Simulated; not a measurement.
**Nudged elastic band run: C₂H₆ClIn**

The input (input.yaml):

```yaml
crystal:
  periodic: [false, false, false]
  atoms:
    - { symbol: In, position_ang: [-0.279894, 0.258275, -0.244551] }
    - { symbol: C, position_ang: [0.846395, 1.474308, 1.15726] }
    - { symbol: C, position_ang: [-0.443682, -1.831368, -0.80485] }
    - { symbol: H, position_ang: [0.226987, -2.468828, -0.198939] }
    - { symbol: Cl, position_ang: [-1.780037, 1.610126, -1.55577] }
    - { symbol: H, position_ang: [0.601819, 1.166928, 2.192862] }
    - { symbol: H, position_ang: [1.931714, 1.332488, 0.988722] }
    - { symbol: H, position_ang: [0.57632, 2.535695, 1.007342] }
    - { symbol: H, position_ang: [-0.185132, -1.927029, -1.877235] }
    - { symbol: H, position_ang: [-1.494491, -2.150694, -0.664837] }
magnetization:
  spin_polarized: true
basis:
  gaussian: { orbitals: def2-SVP }
hamiltonian:
  xc: pbe
neb:
  order_check: false
  images: 5
  f_tol: 0.05
  max_iterations: 60
  final_atoms:
    - { symbol: In, position_ang: [-1.8767022, -0.03296277, -1.69328733] }
    - { symbol: C, position_ang: [1.38501211, 0.82372185, 1.52261859] }
    - { symbol: C, position_ang: [-0.81460923, -1.76387406, -1.33785949] }
    - { symbol: H, position_ang: [0.83170952, 0.17354867, 0.81815546] }
    - { symbol: Cl, position_ang: [-3.56503756, 1.19573835, -2.80369429] }
    - { symbol: H, position_ang: [0.74601002, 1.05038927, 2.39660028] }
    - { symbol: H, position_ang: [2.30154945, 0.30566535, 1.86151592] }
    - { symbol: H, position_ang: [1.66167205, 1.76729957, 1.01546202] }
    - { symbol: H, position_ang: [0.25979061, -1.52480813, -1.52874841] }
    - { symbol: H, position_ang: [-0.92939578, -1.99481712, -0.25075875] }
  initial_path:
    images:
      - { positions_ang: [[-0.279894, 0.258275, -0.244551], [0.846395, 1.474308, 1.15726], [-0.443682, -1.831368, -0.80485], [0.226987, -2.468828, -0.198939], [-1.780037, 1.610126, -1.55577], [0.601819, 1.166928, 2.192862], [1.931714, 1.332488, 0.988722], [0.57632, 2.535695, 1.007342], [-0.185132, -1.927029, -1.877235], [-1.494491, -2.150694, -0.664837]] }
      - { positions_ang: [[-0.74685231, 0.34272097, -0.13962567], [0.81180981, 1.19826361, 1.05096474], [-0.41780657, -1.70569619, -0.73105915], [0.26570106, -1.80605963, -0.09314381], [-1.69751627, 1.78108335, -1.6180232], [0.53722402, 1.00790834, 2.084634], [1.88766448, 1.01602494, 0.93490857], [0.58974435, 2.21964587, 0.7782001], [-0.13354106, -1.80919456, -1.79032596], [-1.09642851, -2.24479571, -0.47652562]] }
      - { positions_ang: [[-1.21381061, 0.42716694, -0.03470034], [0.77722462, 0.92221923, 0.94466948], [-0.39193114, -1.58002439, -0.6572683], [0.30441513, -1.14329126, 0.01265138], [-1.61499554, 1.95204071, -1.68027641], [0.47262904, 0.84888867, 1.97640599], [1.84361496, 0.69956188, 0.88109514], [0.60316871, 1.90359675, 0.5490582], [-0.08195013, -1.69136012, -1.70341692], [-0.69836603, -2.33889741, -0.28821424]] }
      - { positions_ang: [[-1.68076892, 0.51161291, 0.070225], [0.74263942, 0.64617484, 0.83837422], [-0.36605572, -1.45435258, -0.58347745], [0.34312919, -0.48052288, 0.11844657], [-1.53247481, 2.12299806, -1.74252961], [0.40803405, 0.68986901, 1.86817799], [1.79956544, 0.38309882, 0.82728171], [0.61659306, 1.58754762, 0.3199163], [-0.03035919, -1.57352567, -1.61650788], [-0.30030354, -2.43299912, -0.09990286]] }
      - { positions_ang: [[-1.74608001, 0.33008768, -0.51761245], [0.95676365, 0.70535718, 1.06645568], [-0.51557355, -1.55752641, -0.83493813], [0.5059893, -0.26249903, 0.35168287], [-2.20999572, 1.81391149, -2.09625117], [0.52069271, 0.81004243, 2.04431875], [1.96689344, 0.35728767, 1.17202645], [0.96495272, 1.64746494, 0.55176488], [0.06635741, -1.55728649, -1.58725472], [-0.51000096, -2.28693845, -0.15018816]] }
      - { positions_ang: [[-1.81139111, 0.14856245, -1.10544989], [1.17088788, 0.76453951, 1.29453713], [-0.66509139, -1.66070023, -1.08639881], [0.66884941, -0.04447518, 0.58491917], [-2.88751664, 1.50482492, -2.44997273], [0.63335136, 0.93021585, 2.22045952], [2.13422145, 0.33147651, 1.51677118], [1.31331239, 1.70738226, 0.78361345], [0.16307401, -1.54104731, -1.55800157], [-0.71969837, -2.14087778, -0.20047345]] }
      - { positions_ang: [[-1.8767022, -0.03296277, -1.69328733], [1.38501211, 0.82372185, 1.52261859], [-0.81460923, -1.76387406, -1.33785949], [0.83170952, 0.17354867, 0.81815546], [-3.56503756, 1.19573835, -2.80369429], [0.74601002, 1.05038927, 2.39660028], [2.30154945, 0.30566535, 1.86151592], [1.66167205, 1.76729957, 1.01546202], [0.25979061, -1.52480813, -1.52874841], [-0.92939578, -1.99481712, -0.25075875]] }
```

Command:

```bash
$ dft run input.yaml --threads 4 --pin off --max-ram 5120MiB --backend cpu --events-out ev --progress --plain --runs-dir out
```

Output, in part (warnings, iteration lines):

```
NEB end point (image 0): max|allowed force component| = 1.220e-2 eV/Å (the criterion of neb.relax_end_points is 1.000e-2)
NEB end point (image 6): max|allowed force component| = 9.372e-3 eV/Å (the criterion of neb.relax_end_points is 1.000e-2)
NEB iter   1: max|band force component| = 1.087e1 eV/Å  barrier→ = 4.3368 eV  barrier← = 2.2013 eV  Δτ_max = 0.2000 Å  (640 SCF iters)
NEB iter   2: max|band force component| = 1.785e0 eV/Å  barrier→ = 3.3349 eV  barrier← = 1.1994 eV  Δτ_max = 0.2000 Å  (209 SCF iters)
NEB iter   3: max|band force component| = 7.672e-1 eV/Å  barrier→ = 3.2222 eV  barrier← = 1.0867 eV  Δτ_max = 0.2000 Å  (171 SCF iters)
NEB iter   4: max|band force component| = 7.112e-1 eV/Å  barrier→ = 3.1241 eV  barrier← = 0.9886 eV  Δτ_max = 0.1983 Å  (168 SCF iters)
NEB iter   5: max|band force component| = 1.019e0 eV/Å  barrier→ = 3.0309 eV  barrier← = 0.8955 eV  Δτ_max = 0.0999 Å  (179 SCF iters)
NEB iter   6: max|band force component| = 6.523e-1 eV/Å  barrier→ = 2.9633 eV  barrier← = 0.8278 eV  Δτ_max = 0.1016 Å  (176 SCF iters)
NEB iter   7: max|band force component| = 3.539e-1 eV/Å  barrier→ = 2.9108 eV  barrier← = 0.7753 eV  CI = image 3  Δτ_max = 0.1022 Å  (193 SCF iters)
NEB iter   8: max|band force component| = 3.671e-1 eV/Å  barrier→ = 2.8709 eV  barrier← = 0.7354 eV  CI = image 3  Δτ_max = 0.1017 Å  (183 SCF iters)
NEB iter   9: max|band force component| = 3.030e-1 eV/Å  barrier→ = 2.8316 eV  barrier← = 0.6961 eV  CI = image 3  Δτ_max = 0.1005 Å  (165 SCF iters)
NEB iter  10: max|band force component| = 6.823e-1 eV/Å  barrier→ = 2.8616 eV  barrier← = 0.7261 eV  CI = image 3  Δτ_max = 0.0500 Å  (162 SCF iters)
NEB iter  11: max|band force component| = 7.190e-1 eV/Å  barrier→ = 2.8393 eV  barrier← = 0.7038 eV  CI = image 3  Δτ_max = 0.0998 Å  (169 SCF iters)
NEB iter  12: max|band force component| = 9.666e-1 eV/Å  barrier→ = 2.8035 eV  barrier← = 0.6680 eV  CI = image 3  Δτ_max = 0.1003 Å  (165 SCF iters)
NEB iter  13: max|band force component| = 9.569e-1 eV/Å  barrier→ = 2.7555 eV  barrier← = 0.6200 eV  CI = image 3  Δτ_max = 0.2000 Å  (166 SCF iters)
NEB iter  14: max|band force component| = 9.800e-1 eV/Å  barrier→ = 2.7062 eV  barrier← = 0.5707 eV  CI = image 3  Δτ_max = 0.2000 Å  (168 SCF iters)
NEB iter  15: max|band force component| = 7.896e-1 eV/Å  barrier→ = 2.6706 eV  barrier← = 0.5351 eV  CI = image 3  Δτ_max = 0.1989 Å  (243 SCF iters)
NEB iter  16: max|band force component| = 6.039e-1 eV/Å  barrier→ = 2.6948 eV  barrier← = 0.5593 eV  CI = image 3  Δτ_max = 0.1006 Å  (189 SCF iters)
NEB iter  17: max|band force component| = 5.237e-1 eV/Å  barrier→ = 2.6910 eV  barrier← = 0.5555 eV  CI = image 3  Δτ_max = 0.2000 Å  (180 SCF iters)
NEB iter  18: max|band force component| = 3.617e-1 eV/Å  barrier→ = 2.6694 eV  barrier← = 0.5339 eV  CI = image 3  Δτ_max = 0.2000 Å  (178 SCF iters)
NEB iter  19: max|band force component| = 3.660e-1 eV/Å  barrier→ = 2.6545 eV  barrier← = 0.5190 eV  CI = image 3  Δτ_max = 0.1978 Å  (266 SCF iters)
NEB iter  20: max|band force component| = 4.439e-1 eV/Å  barrier→ = 2.6815 eV  barrier← = 0.5460 eV  CI = image 3  Δτ_max = 0.1004 Å  (194 SCF iters)
NEB iter  21: max|band force component| = 4.299e-1 eV/Å  barrier→ = 2.6727 eV  barrier← = 0.5372 eV  CI = image 3  Δτ_max = 0.1442 Å  (176 SCF iters)
NEB iter  22: max|band force component| = 1.956e-1 eV/Å  barrier→ = 2.6469 eV  barrier← = 0.5114 eV  CI = image 3  Δτ_max = 0.0863 Å  (187 SCF iters)
NEB iter  23: max|band force component| = 1.716e-1 eV/Å  barrier→ = 2.6409 eV  barrier← = 0.5055 eV  CI = image 3  Δτ_max = 0.1992 Å  (197 SCF iters)
NEB iter  24: max|band force component| = 2.073e-1 eV/Å  barrier→ = 2.6499 eV  barrier← = 0.5144 eV  CI = image 3  Δτ_max = 0.2000 Å  (290 SCF iters)
NEB iter  25: max|band force component| = 2.007e0 eV/Å  barrier→ = 2.8615 eV  barrier← = 0.7260 eV  CI = image 4  Δτ_max = 0.1003 Å  (208 SCF iters)
NEB iter  26: max|band force component| = 1.876e0 eV/Å  barrier→ = 2.7774 eV  barrier← = 0.6419 eV  CI = image 4  Δτ_max = 0.2000 Å  (204 SCF iters)
NEB iter  27: max|band force component| = 8.665e-1 eV/Å  barrier→ = 2.6511 eV  barrier← = 0.5156 eV  CI = image 3  Δτ_max = 0.2000 Å  (208 SCF iters)
NEB iter  28: max|band force component| = 5.333e-1 eV/Å  barrier→ = 2.6559 eV  barrier← = 0.5204 eV  CI = image 3  Δτ_max = 0.1979 Å  (173 SCF iters)
NEB iter  29: max|band force component| = 4.367e-1 eV/Å  barrier→ = 2.6429 eV  barrier← = 0.5074 eV  CI = image 3  Δτ_max = 0.2000 Å  (170 SCF iters)
NEB iter  30: max|band force component| = 1.353e-1 eV/Å  barrier→ = 2.6440 eV  barrier← = 0.5086 eV  CI = image 3  Δτ_max = 0.1976 Å  (178 SCF iters)
NEB iter  31: max|band force component| = 2.132e-1 eV/Å  barrier→ = 2.6447 eV  barrier← = 0.5092 eV  CI = image 3  Δτ_max = 0.1003 Å  (203 SCF iters)
NEB iter  32: max|band force component| = 2.965e-1 eV/Å  barrier→ = 2.6481 eV  barrier← = 0.5127 eV  CI = image 3  Δτ_max = 0.0497 Å  (189 SCF iters)
NEB iter  33: max|band force component| = 2.047e0 eV/Å  barrier→ = 2.6895 eV  barrier← = 0.5540 eV  CI = image 4  Δτ_max = 0.0503 Å  (279 SCF iters)
NEB iter  34: max|band force component| = 1.990e0 eV/Å  barrier→ = 2.6693 eV  barrier← = 0.5338 eV  CI = image 4  Δτ_max = 0.1000 Å  (252 SCF iters)
NEB iter  35: max|band force component| = 6.589e-1 eV/Å  barrier→ = 2.6506 eV  barrier← = 0.5152 eV  CI = image 3  Δτ_max = 0.1658 Å  (199 SCF iters)
NEB iter  36: max|band force component| = 3.433e-1 eV/Å  barrier→ = 2.6542 eV  barrier← = 0.5187 eV  CI = image 3  Δτ_max = 0.1592 Å  (192 SCF iters)
NEB iter  37: max|band force component| = 2.502e-1 eV/Å  barrier→ = 2.6371 eV  barrier← = 0.5016 eV  CI = image 3  Δτ_max = 0.2000 Å  (168 SCF iters)
NEB iter  38: max|band force component| = 3.163e-1 eV/Å  barrier→ = 2.6267 eV  barrier← = 0.4912 eV  CI = image 3  Δτ_max = 0.1001 Å  (175 SCF iters)
NEB iter  39: max|band force component| = 3.520e-1 eV/Å  barrier→ = 2.6188 eV  barrier← = 0.4833 eV  CI = image 3  Δτ_max = 0.0501 Å  (173 SCF iters)
NEB iter  40: max|band force component| = 2.326e-1 eV/Å  barrier→ = 2.6136 eV  barrier← = 0.4781 eV  CI = image 3  Δτ_max = 0.0500 Å  (182 SCF iters)
NEB iter  41: max|band force component| = 1.577e-1 eV/Å  barrier→ = 2.6058 eV  barrier← = 0.4703 eV  CI = image 3  Δτ_max = 0.0500 Å  (176 SCF iters)
NEB iter  42: max|band force component| = 9.208e-2 eV/Å  barrier→ = 2.6054 eV  barrier← = 0.4699 eV  CI = image 3  Δτ_max = 0.0498 Å  (164 SCF iters)
NEB iter  43: max|band force component| = 1.118e-1 eV/Å  barrier→ = 2.6098 eV  barrier← = 0.4743 eV  CI = image 3  Δτ_max = 0.0250 Å  (160 SCF iters)
NEB iter  44: max|band force component| = 1.149e-1 eV/Å  barrier→ = 2.6099 eV  barrier← = 0.4744 eV  CI = image 3  Δτ_max = 0.0500 Å  (164 SCF iters)
NEB iter  45: max|band force component| = 1.183e-1 eV/Å  barrier→ = 2.6096 eV  barrier← = 0.4741 eV  CI = image 3  Δτ_max = 0.0500 Å  (161 SCF iters)
NEB iter  46: max|band force component| = 1.125e-1 eV/Å  barrier→ = 2.6076 eV  barrier← = 0.4721 eV  CI = image 3  Δτ_max = 0.0998 Å  (162 SCF iters)
NEB iter  47: max|band force component| = 1.164e-1 eV/Å  barrier→ = 2.6030 eV  barrier← = 0.4675 eV  CI = image 3  Δτ_max = 0.0500 Å  (157 SCF iters)
NEB iter  48: max|band force component| = 1.121e-1 eV/Å  barrier→ = 2.6003 eV  barrier← = 0.4648 eV  CI = image 3  Δτ_max = 0.1001 Å  (161 SCF iters)
NEB iter  49: max|band force component| = 1.441e-1 eV/Å  barrier→ = 2.5952 eV  barrier← = 0.4598 eV  CI = image 3  Δτ_max = 0.0501 Å  (159 SCF iters)
NEB iter  50: max|band force component| = 1.040e-1 eV/Å  barrier→ = 2.5934 eV  barrier← = 0.4579 eV  CI = image 3  Δτ_max = 0.1002 Å  (164 SCF iters)
NEB iter  51: max|band force component| = 1.181e-1 eV/Å  barrier→ = 2.5920 eV  barrier← = 0.4565 eV  CI = image 3  Δτ_max = 0.0501 Å  (159 SCF iters)
NEB iter  52: max|band force component| = 1.175e-1 eV/Å  barrier→ = 2.5932 eV  barrier← = 0.4577 eV  CI = image 3  Δτ_max = 0.1004 Å  (161 SCF iters)
NEB iter  53: max|band force component| = 1.411e-1 eV/Å  barrier→ = 2.5992 eV  barrier← = 0.4637 eV  CI = image 3  Δτ_max = 0.0499 Å  (160 SCF iters)
NEB iter  54: max|band force component| = 1.406e-1 eV/Å  barrier→ = 2.6021 eV  barrier← = 0.4666 eV  CI = image 3  Δτ_max = 0.0500 Å  (152 SCF iters)
NEB iter  55: max|band force component| = 1.500e-1 eV/Å  barrier→ = 2.5970 eV  barrier← = 0.4615 eV  CI = image 3  Δτ_max = 0.0499 Å  (153 SCF iters)
NEB iter  56: max|band force component| = 1.326e-1 eV/Å  barrier→ = 2.6010 eV  barrier← = 0.4655 eV  CI = image 3  Δτ_max = 0.1002 Å  (150 SCF iters)
NEB iter  57: max|band force component| = 1.710e-1 eV/Å  barrier→ = 2.5924 eV  barrier← = 0.4569 eV  CI = image 3  Δτ_max = 0.0501 Å  (148 SCF iters)
NEB iter  58: max|band force component| = 1.180e-1 eV/Å  barrier→ = 2.5975 eV  barrier← = 0.4620 eV  CI = image 3  Δτ_max = 0.1004 Å  (154 SCF iters)
NEB iter  59: max|band force component| = 1.036e-1 eV/Å  barrier→ = 2.6027 eV  barrier← = 0.4672 eV  CI = image 3  Δτ_max = 0.0994 Å  (155 SCF iters)
NEB iter  60: max|band force component| = 4.661e-1 eV/Å  barrier→ = 2.5989 eV  barrier← = 0.4634 eV  CI = image 3  Δτ_max = 0.0501 Å  (149 SCF iters)
Error: NEB band did not converge after 60 iterations: max|band force component| = 4.66e-1 eV/Å (threshold 5.0e-2); raise `neb.max_iterations` in a new run, which can start from the last band evaluated (`neb.initial_path`, with `crystal.atoms` and `neb.final_atoms` set to its first and last images), …
```

It did not converge within its limit. The band didn't meet its force threshold, so its energies are provisional: the largest band force was still 0.47 eV/Å, and over the last iterations the top stayed at 2.60 eV. Neighbouring images lie up to 2.1 Å apart, so the band is torn or far too coarse. Inner images lie below an end point, which means an intermediate or an end that isn't the lowest structure nearby. The orbitals stay closed-shell, which can raise the energy where a bond breaks towards radicals; this wasn't checked here.

Final band (atoms are numbered from 1 in the order of the input):

```
image  path coordinate (Å)  energy (kcal/mol)  In1–C2 (Å)  C3–H4 (Å)  C2–H4 (Å)
    0                 0.00                0.0        2.17       1.11       4.22
    1                 1.35                4.2        2.18       1.11       3.41
    2                 2.71               45.5        2.67       1.11       2.48
    3                 4.06               59.9        4.13       1.11       2.47
    4                 6.17               48.2        3.49       2.80       1.11
    5                 8.27               49.3        4.29       3.57       1.11
    6                10.38               49.2        4.66       3.33       1.11
```

The run took 15 min on 4 threads of Arm Neoverse N1, with other jobs on the host, peak memory 0.28 GiB.
